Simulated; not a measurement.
Lr2+, configuration [Rn] 5f14 7s1.

Calculated with a radial shooting solver on a logarithmic mesh with Libxc functionals: scalar-relativistic Kohn-Sham, LDA (Slater exchange, Perdew-Wang correlation), spin-polarised, spherical densities, finite nucleus; open shells are filled with parallel spins first (spin-orbit coupling, left out, can overturn this in heavy ions); Fermi nuclear charge, rms radius 5.95 fm (estimated from 0.836 A^(1/3) + 0.57 fm).

Energy parts (eV):
| part | energy |
|---|---|
| total | -1019705.37 |
| kinetic | 1267044.19 |
| electron-nucleus | -2642974.46 |
| Hartree | 371571.43 |
| exchange-correlation | -15346.54 |

Orbitals (lengths in bohr, moments of r in powers of bohr; <r^-3> diverges for s and p1/2):
[
 {"orbital": "1s up", "occ.": "1", "eigenvalue (eV)": "-153654.4", "<r^-3>": "-"},
 {"orbital": "1s down", "occ.": "1", "eigenvalue (eV)": "-153654.4", "<r^-3>": "-"},
 {"orbital": "2s up", "occ.": "1", "eigenvalue (eV)": "-30079.83", "<r^-3>": "-"},
 {"orbital": "2s down", "occ.": "1", "eigenvalue (eV)": "-30079.82", "<r^-3>": "-"},
 {"orbital": "2p up", "occ.": "3", "eigenvalue (eV)": "-23841.84", "<r^-3>": "78050"},
 {"orbital": "2p down", "occ.": "3", "eigenvalue (eV)": "-23841.84", "<r^-3>": "78050"},
 {"orbital": "3s up", "occ.": "1", "eigenvalue (eV)": "-7870.083", "<r^-3>": "-"},
 {"orbital": "3s down", "occ.": "1", "eigenvalue (eV)": "-7870.079", "<r^-3>": "-"},
 {"orbital": "3p up", "occ.": "3", "eigenvalue (eV)": "-6181.238", "<r^-3>": "19810"},
 {"orbital": "3p down", "occ.": "3", "eigenvalue (eV)": "-6181.234", "<r^-3>": "19810"},
 {"orbital": "3d up", "occ.": "5", "eigenvalue (eV)": "-4964.330", "<r^-3>": "1955"},
 {"orbital": "3d down", "occ.": "5", "eigenvalue (eV)": "-4964.326", "<r^-3>": "1955"},
 {"orbital": "4s up", "occ.": "1", "eigenvalue (eV)": "-2142.235", "<r^-3>": "-"},
 {"orbital": "4s down", "occ.": "1", "eigenvalue (eV)": "-2142.228", "<r^-3>": "-"},
 {"orbital": "4p up", "occ.": "3", "eigenvalue (eV)": "-1593.286", "<r^-3>": "5524"},
 {"orbital": "4p down", "occ.": "3", "eigenvalue (eV)": "-1593.277", "<r^-3>": "5524"},
 {"orbital": "4d up", "occ.": "5", "eigenvalue (eV)": "-1129.811", "<r^-3>": "507.5"},
 {"orbital": "4d down", "occ.": "5", "eigenvalue (eV)": "-1129.802", "<r^-3>": "507.5"},
 {"orbital": "4f up", "occ.": "7", "eigenvalue (eV)": "-669.8806", "<r^-3>": "117.9"},
 {"orbital": "4f down", "occ.": "7", "eigenvalue (eV)": "-669.8728", "<r^-3>": "117.9"},
 {"orbital": "5s up", "occ.": "1", "eigenvalue (eV)": "-514.3375", "<r^-3>": "-"},
 {"orbital": "5s down", "occ.": "1", "eigenvalue (eV)": "-514.3283", "<r^-3>": "-"},
 {"orbital": "5p up", "occ.": "3", "eigenvalue (eV)": "-335.9292", "<r^-3>": "1472"},
 {"orbital": "5p down", "occ.": "3", "eigenvalue (eV)": "-335.9180", "<r^-3>": "1472"},
 {"orbital": "5d up", "occ.": "5", "eigenvalue (eV)": "-174.6648", "<r^-3>": "114.4"},
 {"orbital": "5d down", "occ.": "5", "eigenvalue (eV)": "-174.6472", "<r^-3>": "114.4"},
 {"orbital": "6s up", "occ.": "1", "eigenvalue (eV)": "-87.6034", "<r^-3>": "-"},
 {"orbital": "6s down", "occ.": "1", "eigenvalue (eV)": "-87.5428", "<r^-3>": "-"},
 {"orbital": "6p up", "occ.": "3", "eigenvalue (eV)": "-46.6379", "<r^-3>": "220.1"},
 {"orbital": "6p down", "occ.": "3", "eigenvalue (eV)": "-46.4597", "<r^-3>": "222.0"},
 {"orbital": "5f up", "occ.": "7", "eigenvalue (eV)": "-28.5284", "<r^-3>": "14.79"},
 {"orbital": "5f down", "occ.": "7", "eigenvalue (eV)": "-28.4694", "<r^-3>": "14.83"},
 {"orbital": "7s up", "occ.": "1", "eigenvalue (eV)": "-18.9628", "<r^-3>": "-"},
 {"orbital": "7s down", "occ.": "0", "eigenvalue (eV)": "-18.0793", "<r^-3>": "-"}
]

The highest occupied level is 7s up at -18.963 eV. Summed over all electrons, <r^2> = 56.71 bohr^2, which gives a Langevin (diamagnetic) susceptibility term of -44.9 x 10^-6 cm^3/mol. Spin moment in Bohr magnetons: 1. The density falls to 0.001 e/bohr^3 at r = 4.00 bohr.

Timing: the calculation behind this took 0.36 s on one thread (processor not recorded).
